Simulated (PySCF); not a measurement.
Members of one family of related compounds. Theory: PySCF 2.14.0, density-fitted response routines, TDDFT CAM-B3LYP/def2-SVPD, vertical, gas phase, core orbitals frozen in the response. Geometries: PBE0-D3(BJ)/def2-SVP; one conformer of each isolated species. Triplets are in the Tamm–Dancoff approximation.

Question: Rank by computed HOMO–LUMO gap, lowest first.
A. `[SiH3]N[C@@H]1CBCCC1`
B. `CO[C@H]1CBCCC1`
C. `[SiH3]C[C@H]1CBCCC1`
D. `ClC[C@H]1CBCCC1`
E. `CS[C@@H]1CBCCC1`
F. `ClB(Cl)[C@@H]1CBCCC1`

Answer: E (7.78 eV), A (8.29 eV), B (8.95 eV), F (9.25 eV), C (9.59 eV), D (9.75 eV).

| SMILES | gap (eV) | S1 (eV) | LUMO (eV) | T1 (eV) | first f ≥ 0.01 (nm) | S1 mainly |
| --- | --- | --- | --- | --- | --- | --- |
| CS[C@@H]1CBCCC1 | 7.78 | 5.38 | 0.23 | 5.11 | 203 | H→L (83%) |
| [SiH3]N[C@@H]1CBCCC1 | 8.29 | 5.55 | 0.27 | 5.27 | 178 | H→L (74%) |
| CO[C@H]1CBCCC1 | 8.95 | 5.73 | 0.29 | 5.32 | 173 | H→L (56%) |
| ClB(Cl)[C@@H]1CBCCC1 | 9.25 | 5.82 | -0.30 | 5.39 | 172 | H-2→L (54%) |
| [SiH3]C[C@H]1CBCCC1 | 9.59 | 5.79 | 0.32 | 5.32 | 161 | H→L (72%) |
| ClC[C@H]1CBCCC1 | 9.75 | 5.86 | 0.25 | 5.37 | 155 | H→L (62%) |

H and L stand for HOMO and LUMO.

Run times: 6 timed runs behind this (TDDFT CAM-B3LYP/def2-SVPD; inputs of 19 to 23 atoms) took 3 to 21 min of wall time each (median 7.1 min), on one thread of various Intel Xeon processors. The hosts were shared with other jobs.
